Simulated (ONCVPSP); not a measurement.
**LDA (Perdew-Zunger) ONCV dataset for V, scalar-relativistic all-electron reference.**

Input for ONCVPSP 4.0.1:

```
# ATOM AND REFERENCE CONFIGURATION
# atsym  z   nc   nv     iexc    psfile
  V 23.00    3    4        3      upf
#
#   n    l    f
    1    0    2.00
    2    0    2.00
    2    1    6.00
    3    0    2.00
    3    1    6.00
    3    2    3.00
    4    0    2.00
#
# PSEUDOPOTENTIAL AND OPTIMIZATION
# lmax
    3
#
#   l,   rc,      ep,       ncon, nbas, qcut
    0    1.45    0.00    4    9    7.50
    1    0.40    0.00    3    7   23.90
    2    1.25    0.00    4    9   10.90
    3    1.50    0.06    3    8    8.00
#
# LOCAL POTENTIAL
# lloc, lpopt,  rc(5),   dvloc0
    4    5    0.30    1.00
#
# VANDERBILT-KLEINMAN-BYLANDER PROJECTORs
# l, nproj, debl
    0    2    2.60
    1    3    0.30
    2    2    1.40
    3    2    0.30
#
# MODEL CORE CHARGE
# icmod, fcfact, rcfact
    3    4.00    1.30
#
# LOG DERIVATIVE ANALYSIS
# epsh1, epsh2, depsh
   -4.00    5.00    0.02
#
# OUTPUT GRID
# rlmax, drl
    6.00    0.01
#
# TEST CONFIGURATIONS
# ncnf
    4
# nvcnf
#   n    l    f
    4
    3    0    2.00
    3    1    6.00
    3    2    3.00
    4    0    1.00
#
    4
    3    0    2.00
    3    1    6.00
    3    2    3.00
    4    0    0.00
#
    4
    3    0    2.00
    3    1    6.00
    3    2    2.00
    4    0    0.00
#
    4
    3    0    2.00
    3    1    6.00
    3    2    2.00
    4    0    2.00
#
```

Command:

```bash
oncvpsp.x < V.dat > V.out
```

Resulting log (shortened: citation, most of the input echo, consistency checks and plot data are left out):

```
[... start of the log left out ...]
 for l=   0

    Fraction of norm inside rc  0.037703
    Optimizing pswf for qcut=   7.51 a_B^-1,  ecut=  28.16 Ha
    Residual kinetic energy error=  1.07D-05 Ha

    Energy error per electron        Cutoff
         Ha          eV             Ha
         0.01000     0.27211        5.23
         0.00100     0.02721       17.63
         0.00010     0.00272       23.54
         0.00001     0.00027       28.47

WARNING wellstate: negative energy specified for n= 4 l=  1
WARNING scattering state with energy  0.25000000
WARNING will be used for the first projector

   Wellstate for l =  1  n =  4
     eigenvalue =   0.2500
     asymptotic potential =   0.7500
     half-point radius =  3.7299

   Wellstate for l =  1  n =  5
     eigenvalue =   0.5500
     asymptotic potential =   1.0500
     half-point radius =  6.3439

Calculating optimized projector #   1

 for l=   1

    Fraction of norm inside rc  0.050601
    Optimizing pswf for qcut=  23.92 a_B^-1,  ecut= 286.13 Ha
    Residual kinetic energy error=  5.75D-03 Ha
 ERROR pspot:  first pseudo wave function has node,          program will stop
 ERROR pspot: try changing psp parameters for this l
```

The run stopped because the optimised pseudo-wave of the first projector has a node, so the radial equation cannot be inverted for a potential.

The run took about 1 s on one core of a shared server CPU.
